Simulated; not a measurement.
Lr I, 103 electrons, occupied as [Rn] 5f14 7s2 7p1 (the NIST ground configuration). Method: scalar-relativistic Kohn-Sham, PBE, spin-polarised, spherical densities, point nucleus; open shells are filled with parallel spins first (spin-orbit coupling, left out, can overturn this in heavy ions); computed with a radial shooting solver on a logarithmic mesh with Libxc functionals. Some entries of the table are withheld. Estimate them.

| orbital | occ. | eigenvalue (hartree) | <r^2> (bohr^2) |
|---|---|---|---|
| 1s up | 1 | -5672.387 | 0.0001855 |
| 1s down | 1 | -5672.387 | 0.0001855 |
| 2s up | 1 | -1109.922 | 0.002731 |
| 2s down | 1 | -1109.922 | 0.002731 |
| 2p up | 3 | -875.7082 | 0.002641 |
| 2p down | 3 | -875.7081 | 0.002641 |
| 3s up | 1 | -289.9454 | 0.01760 |
| 3s down | 1 | -289.9454 | 0.01760 |
| 3p up | 3 | -226.6457 | 0.02000 |
| 3p down | 3 | -226.6456 | 0.02000 |
| 3d up | 5 | -181.8793 | 0.01686 |
| 3d down | 5 | -181.8793 | 0.01686 |
| 4s up | 1 | -78.58822 | 0.07943 |
| 4s down | 1 | -78.58815 | 0.07943 |
| 4p up | 3 | -58.05949 | 0.09657 |
| 4p down | 3 | -58.05941 | 0.09657 |
| 4d up | 5 | -40.99528 | 0.1042 |
| 4d down | 5 | -40.99520 | 0.1042 |
| 4f up | 7 | -24.07588 | 0.09723 |
| 4f down | 7 | -24.07580 | 0.09723 |
| 5s up | 1 | -18.45667 | 0.3191 |
| 5s down | 1 | -18.45653 | 0.3191 |
| 5p up | 3 | -11.82718 | 0.4182 |
| 5p down | 3 | -11.82707 | 0.4182 |
| 5d up | 5 | -5.90014 | 0.5596 |
| 5d down | 5 | -5.89998 | 0.5596 |
| 6s up | 1 | -2.70662 | 1.529 |
| 6s down | 1 | -2.70589 | 1.529 |
| 6p up | 3 | -1.18735 | 2.550 |
| 6p down | 3 | -1.18648 | 2.547 |
| 5f up | 7 | -0.52474 | 1.197 |
| 5f down | 7 | -0.52427 | 1.194 |
| 7s up | 1 | -0.24667 | 12.74 |
| 7s down | 1 | -0.23264 | 12.33 |
| 6d up | 0 | -0.11123 | 10.58 |
| 6d down | 0 | -0.10184 | 9.777 |
| 7p up | 1 | -0.07760 | (1) |
| 7p down | 0 | -0.05646 | (2) |

Answer. 
(1) 7p up <r^2> (bohr^2): 30.39
(2) 7p down <r^2> (bohr^2): 30.06

Run time: the run behind this took 0.56 s (wall time) on one thread (processor not recorded).
